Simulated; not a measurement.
Reading a saddle point

A first-order saddle point of CH$_{6}$ClFSi, singlet, PBE0-D4/def2-TZVP, with one imaginary mode of 380i cm⁻¹:

Si1  (-0.443, 0.210, -0.561)
F2  (1.369, 0.554, -1.231)
H3  (-0.544, -0.524, -1.851)
H4  (-1.689, 1.011, -0.531)
C5  (-0.205, -0.990, 0.829)
H6  (1.449, 1.345, -0.550)
Cl7  (0.534, 2.134, 0.589)
H8  (-0.872, -1.843, 0.674)
H9  (0.821, -1.364, 0.838)
H10  (-0.419, -0.533, 1.794)
(Å)

Basis: def2-TZVPP and def2-QZVPP; cores frozen in the correlated methods. Extrapolation: Hartree–Fock as exp(−7.88 √X), correlation as X^−2.97.

Task: Which contacts change along the imaginary mode, and what lies on either side? (A judgement: the text doesn't fix the answer.)

Result: Computed: The step is CH₅FSi ([CH3][SiH2][F]) + HCl → CH₅ClSi ([CH3][SiH2][Cl]) + HF, with the molecules in contact on both sides. Shortening one way: Si1–Cl7, F2–H6; lengthening the same way: Si1–F2, H6–Cl7.
```
   pair  one side (Å)  saddle (Å)  other side (Å)
Si1–Cl7          4.25        2.45            2.09
  F2–H6          1.97        1.05            0.93
 Si1–F2          1.62        1.96            3.65
 H6–Cl7          1.29        1.66            2.21
```

Task: Which side is lower, and how far does the saddle lie above each? (An estimate is asked for; the value comes from the calculation.)

Result: The calculation gives: The side with Si1–F2, H6–Cl7 short is lower by 7.40 kcal/mol; the saddle lies 39.30 kcal/mol above it and 31.90 kcal/mol above the other (CCSD(T) at an estimated basis limit (MP2 extrapolated from triple and quadruple zeta, plus CCSD(T) − MP2 in triple zeta); electronic energies).

T1 diagnostic: at most 0.011.

Labels in which every atom is bracketed show which atoms are joined, not bond orders.

For scale, one of the runs: CCSD(T)/def2-TZVPP, 230 basis functions, launched by `dft run in.yaml --threads 4 --pin off --events-out ev --progress --plain --max-ram 9574MiB`. The run took 100 s on 4 CPU threads of an Intel Xeon (shared host), with 3.8 GiB of host memory at its peak.
